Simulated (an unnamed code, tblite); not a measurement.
Removing and adding an electron: Cu(C2H4)Br (C₂H₄BrCu). Total charge 0; singlet. Geometry: PBE0-D4/def2-SVP. The unnamed code, gas phase; energy differences of separate SCF runs; the oxidised species was run as a doublet alone; the reduced species was run as a doublet alone.

```xyz
8

Cu   -0.872    0.831   -0.212
C     0.620   -0.212    0.742
C     0.399   -0.759   -0.494
H     1.416    0.524    0.905
H     0.146   -0.622    1.640
H    -0.260   -1.624   -0.623
H     1.010   -0.478   -1.358
Br   -2.459    2.341   -0.599
```

The xTB rows come from tblite.

(1) Estimate orbital energies and vertical ionisation energies and electron affinities at: GFN1-xTB; GFN2-xTB; PBE-D4/def2-TZVP; PBE-D4/def2-TZVPD; r2SCAN-D4/def2-TZVP; r2SCAN-D4/def2-TZVPD; PBE0-D4/def2-TZVP; PBE0-D4/def2-TZVPD.

Results:

(1) 
```
               level  −HOMO (eV)  vertical IE (eV)  −LUMO (eV)  vertical EA (eV)  HOMO–LUMO gap (eV)  IE − EA (eV)                       remarks
            GFN1-xTB       10.83             14.06        8.10              4.77                2.73          9.28                             –
            GFN2-xTB       10.05             13.68        7.90              4.42                2.15          9.26                             –
    PBE-D4/def2-TZVP        5.77              9.04        2.95                 –                2.82             –                             –
   PBE-D4/def2-TZVPD        5.85                 –        3.00              0.28                2.85             –  HOMO above zero (-1 doublet)
 r2SCAN-D4/def2-TZVP        6.00              9.10        2.82                 –                3.18             –                             –
r2SCAN-D4/def2-TZVPD        6.05                 –        2.86              0.27                3.19             –  HOMO above zero (-1 doublet)
   PBE0-D4/def2-TZVP        6.96              9.14        2.08                 –                4.87             –                             –
  PBE0-D4/def2-TZVPD        7.02                 –        2.13              0.31                4.89             –  HOMO above zero (-1 doublet)
```

   A HOMO above zero means that the electron is unbound at that level or that self-interaction error raises the level; the energy of removing that electron tells which. Raw xTB energy differences between charge states are shifted by several eV; the methods need an empirical correction for them.

Wall-clock times with 8 atoms in the input: PBE-D4/def2-TZVP single point in the unnamed code (2 runs), 2.3 to 4.8 s each on 4 threads; PBE-D4/def2-TZVPD single point in the unnamed code (2 runs), 3.2 to 6.5 s each on 4 threads; r2SCAN-D4/def2-TZVP single point in the unnamed code (2 runs), 4.4 to 13 s each on 4 threads; PBE0-D4/def2-TZVPD single point in the unnamed code (2 runs), 4.4 to 13 s each on 4 threads; PBE0-D4/def2-TZVP single point in the unnamed code (2 runs), 4.6 to 16 s each on 4 threads; r2SCAN-D4/def2-TZVPD single point in the unnamed code (2 runs), 6.5 to 14 s each on 4 threads. They ran on Arm Neoverse V1. The hosts were shared with other jobs. The unnamed code was a development build.
